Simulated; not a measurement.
`B[CH2][GeH2][NH2]` + `N[SiH](O)Cl` → `[NH2][GeH2][O][SiH](N)Cl` + `BC`  (ligand exchange at a Ge–C bond)

Isolated molecules relaxed with PBE0-D4/def2-TZVP; ΔE leaves out vibrations. CBS: MP2 limit from def2 TZ/QZ plus the TZ coupled-cluster correction, frozen cores. This one scheme is used for every species. Functionals use def2-TZVPP. For Ge outer-core shells are correlated without core-valence functions, which leaves a few kJ/mol of doubt a bond. Scalar relativity is left out up to krypton. One conformer a species, not always the lowest.

`B[CH2][GeH2][NH2]`:

```xyz
12

B     0.303    1.865   -0.325
C    -0.677    0.765   -0.720
Ge    0.441   -0.777   -0.125
N    -0.408   -1.496    1.337
H     1.133    2.249   -1.101
H     0.322    2.289    0.796
H    -1.582    0.667   -0.120
H    -0.868    0.613   -1.781
H     0.607   -1.732   -1.329
H     1.840   -0.355    0.364
H     0.169   -2.123    1.881
H    -1.278   -1.965    1.124
```

`N[SiH](O)Cl`:

Cartesian coordinates in Å:
```
N -0.754 0.175 0.926
Si 0.030 -0.059 -0.564
O 1.554 0.523 -0.526
Cl -0.033 -2.093 -0.864
H -1.436 -0.486 1.257
H -0.897 1.097 1.305
H -0.562 0.584 -1.752
H 2.098 0.259 0.219
```

`[NH2][GeH2][O][SiH](N)Cl`:

Cartesian coordinates in Å:
```
N 1.640 0.859 1.035
Ge 1.244 1.046 -0.730
O -0.476 0.666 -1.112
Si -1.505 -0.291 -0.321
N -0.730 -1.748 0.135
Cl -2.133 0.527 1.468
H 1.478 -0.076 1.385
H 1.173 1.517 1.643
H 2.079 0.047 -1.538
H 1.421 2.509 -1.143
H -2.713 -0.419 -1.162
H -0.391 -2.371 -0.583
H -1.087 -2.266 0.923
```

`BC`:

Z-matrix (Å, degrees):
```
C
B 1 1.548
H 1 1.091 2 115.2
H 1 1.105 2 103.3 3 -114.8
H 1 1.091 2 115.2 3 130.4
H 2 1.199 1 120.9 3 -157.0
H 2 1.199 1 120.9 3 26.7
```

Q: Is it downhill or uphill in electronic energy at CCSD(T)/CBS, and by how much? (An estimate is asked.)

A: the program gave: Downhill: ΔE = -12.6 kcal/mol.

Q: What do these levels give: B2PLYP, PBE, HF/def2-TZVPP, SCS-MP2/def2-TZVPP, SCS-MP2/def2-QZVPP, CCSD/CBS(def2)? (An estimate is asked.)

A: Computed: B2PLYP -13.8, PBE -10.2, HF/def2-TZVPP -18.3, SCS-MP2/def2-TZVPP -14.4, SCS-MP2/def2-QZVPP -14.1, CCSD/CBS(def2) -13.0 kcal/mol.

Largest T1 diagnostic among the species: 0.011.

In def2-TZVPP, CCSD(T) changes the Hartree–Fock value by +5.0 kcal/mol (the triples alone add +0.4 kcal/mol) and MP2 changes it by +5.4 kcal/mol. The D4 term adds −1.6 kcal/mol with B3LYP and −1.0 kcal/mol with PBE0; it sums over pairs of atoms, weighted by their polarisabilities, and B3LYP, whose exchange is more repulsive, gets the larger term.

B3LYP here is the variant with VWN-RPA as its local correlation; programs differ in this.

Wall times of runs on species here (7 to 13 atoms): PBE0-D4/def2-TZVPP single point (4 runs), 1.3 to 7.5 s each on 2 to 4 threads, plus one NVIDIA H100 GPU for one of the runs; CCSD(T)/def2-QZVPP single point, 6.5 s on one NVIDIA H100 GPU, with 2 threads; MP2/def2-QZVPP single point (3 runs), 7.5 to 30 s each on 2 to 4 threads, plus one NVIDIA H100 GPU for one of the runs; PBE0-D4/def2-TZVP relaxation (4 runs), 12 to 47 s each on 2 to 4 threads, plus one NVIDIA H100 GPU for one of the runs; CCSD(T)/def2-TZVPP single point (4 runs), 7 s to 3.4 min each on 2 to 4 threads, plus one NVIDIA H100 GPU for one of the runs; PBE0-D4/def2-TZVP vibrational analysis (2 runs), 38 s to 2.2 min each on 2 threads. They ran on AMD EPYC 7R13 or Arm Neoverse V1 (where recorded). Some hosts and some GPUs were shared with other jobs. The program was a development build.
